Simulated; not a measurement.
Species: the lutetium ion Lu26+. Configuration: [Kr] 4d9. Method: Dirac Kohn-Sham, LDA (Slater exchange, Perdew-Wang correlation), spin-unpolarised, spherical densities, point nucleus; open shells fill j = l - 1/2 first; computed with a radial shooting solver on a logarithmic mesh with Libxc functionals.

Spin-orbit splittings of the eigenvalues, e(l+1/2) - e(l-1/2), with zeta = 2 splitting/(2l+1) and mean radii in bohr:

| shell | occ. | splitting (eV) | zeta (eV) | <r> j=l-1/2 | <r> j=l+1/2 |
|---|---|---|---|---|---|
| 2p | 6 | 1115 | 743.6 | 0.06745 | 0.07507 |
| 3p | 6 | 239.6 | 159.7 | 0.2015 | 0.2154 |
| 3d | 10 | 52.23 | 20.89 | 0.1891 | 0.1934 |
| 4p | 6 | 65.59 | 43.73 | 0.4511 | 0.4753 |
| 4d | 9 | 13.44 | 5.375 | 0.4733 | 0.4804 |
| 5p | 0 | 23.98 | 15.98 | 0.8411 | 0.8741 |

Run time: the calculation behind this needed 0.16 s on one thread (processor not recorded).
